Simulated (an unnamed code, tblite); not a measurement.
Removing and adding an electron: Cu(C2H4)Cl (C2H4ClCu). The state is a singlet with charge 0. Geometry: PBE-D4/def2-SVP. The unnamed code, gas phase; energy differences of separate SCF runs; the oxidised species was run as a doublet alone; the reduced species was run as a doublet alone.

```xyz
8

Cu    0.130    0.664    1.024
C    -0.635   -0.674   -0.297
C     0.490   -0.062   -0.836
H    -0.569   -1.661    0.192
H    -1.651   -0.319   -0.541
H     0.399    0.797   -1.524
H     1.481   -0.545   -0.791
Cl    0.354    1.800    2.773
```

The xTB rows come from tblite.

```json
{"level": "GFN1-xTB", "−HOMO (eV)": "11.52", "vertical IE (eV)": "14.38", "−LUMO (eV)": "8.69", "vertical EA (eV)": "5.49", "HOMO–LUMO gap (eV)": "2.83", "IE − EA (eV)": "8.89", "remarks": "–"}
{"level": "PBE-D4/def2-TZVPD", "−HOMO (eV)": "6.06", "vertical IE (eV)": "–", "−LUMO (eV)": "3.07", "vertical EA (eV)": "0.29", "HOMO–LUMO gap (eV)": "2.99", "IE − EA (eV)": "–", "remarks": "HOMO above zero (-1 doublet)"}
{"level": "r2SCAN-D4/def2-TZVP", "−HOMO (eV)": "6.19", "vertical IE (eV)": "9.44", "−LUMO (eV)": "2.88", "vertical EA (eV)": "–", "HOMO–LUMO gap (eV)": "3.30", "IE − EA (eV)": "–", "remarks": "–"}
{"level": "r2SCAN-D4/def2-TZVPD", "−HOMO (eV)": "6.26", "vertical IE (eV)": "–", "−LUMO (eV)": "2.93", "vertical EA (eV)": "0.28", "HOMO–LUMO gap (eV)": "3.33", "IE − EA (eV)": "–", "remarks": "HOMO above zero (-1 doublet)"}
```

(1) Estimate the rows for GFN2-xTB, PBE-D4/def2-TZVP, PBE0-D4/def2-TZVP, PBE0-D4/def2-TZVPD.

## Answers

(1) 
```csv
level,−HOMO (eV),vertical IE (eV),−LUMO (eV),vertical EA (eV),HOMO–LUMO gap (eV),IE − EA (eV),remarks
GFN2-xTB,10.28,13.72,7.93,4.49,2.35,9.22,–
PBE-D4/def2-TZVP,5.95,9.41,3.01,–,2.94,–,–
PBE0-D4/def2-TZVP,7.29,9.52,2.13,–,5.17,–,–
PBE0-D4/def2-TZVPD,7.39,–,2.19,0.33,5.20,–,HOMO above zero (-1 doublet)
```

   A HOMO above zero means that the electron is unbound at that level or that self-interaction error raises the level; the energy of removing that electron tells which. Raw xTB energy differences between charge states are shifted by several eV; the methods need an empirical correction for them.

Time and hardware: timed runs behind this (inputs of 8 atoms), wall time on Arm Neoverse V2: PBE-D4/def2-TZVPD single point in the unnamed code (2 runs), 2.3 to 4.8 s each on 4 threads; r2SCAN-D4/def2-TZVP single point in the unnamed code (2 runs), 3.5 to 8 s each on 4 threads; r2SCAN-D4/def2-TZVPD single point in the unnamed code (2 runs), 4.5 to 10 s each on 4 threads. The hosts were shared, so the times are rough. The unnamed code was a development build.
